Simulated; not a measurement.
All-electron atom: At I in [Hg] 6p5. Method: scalar-relativistic Kohn-Sham, PBE, spin-polarised, spherical densities, finite nucleus; open shells are filled with parallel spins first (spin-orbit coupling, left out, can overturn this in heavy ions); Fermi nuclear charge, rms radius 5.5391 fm; computed with a radial shooting solver on a logarithmic mesh with Libxc functionals.

Local quantities along the radius. ELF = 1/(1 + alpha^2) is the electron localisation function; alpha = (tau - tau_W)/tau_unif compares the Pauli kinetic energy density with that of the uniform gas (summed over spins). tau is taken from the large components.

```
   r/bohr * ELF (the largest magnitude, 0.999, reaches the edge; | marks zero)
 0.001266 |                                                      *
 0.001715 |                                                      *
 0.002343 |                                                      *
 0.003176 |                                                      *
 0.004304 |                                                      *
 0.005833 |                                                      *
 0.007905 |                                                    *
  0.01071 |                                                *
  0.01452 |                                 *
  0.01968 |                   *
  0.02688 |                     *
  0.03644 |                                   *
  0.04938 |                                       *
  0.06692 |                          *
   0.0907 |                   *
   0.1229 |                                   *
   0.1666 |                                  *
   0.2258 |               *
   0.3084 |                                 *
    0.418 |                                    *
   0.5665 |                  *
   0.7678 |                            *
    1.041 |                                  *
     1.41 |                    *
    1.911 |                         *
     2.59 |                                     *
    3.539 |                               *
    4.796 |           *
      6.5 |*
    8.809 *
```

On this mesh the ELF has minima near r = 0.023, 0.078, 0.23, 0.57, 1.6 bohr, which separate the shells, and maxima near 0.049 (0.73), 0.14 (0.71), 0.36 (0.72), 0.89 (0.66), 2.6 (0.69).

Run time: the calculation behind this took 0.39 s (wall time) on one thread (processor not recorded).
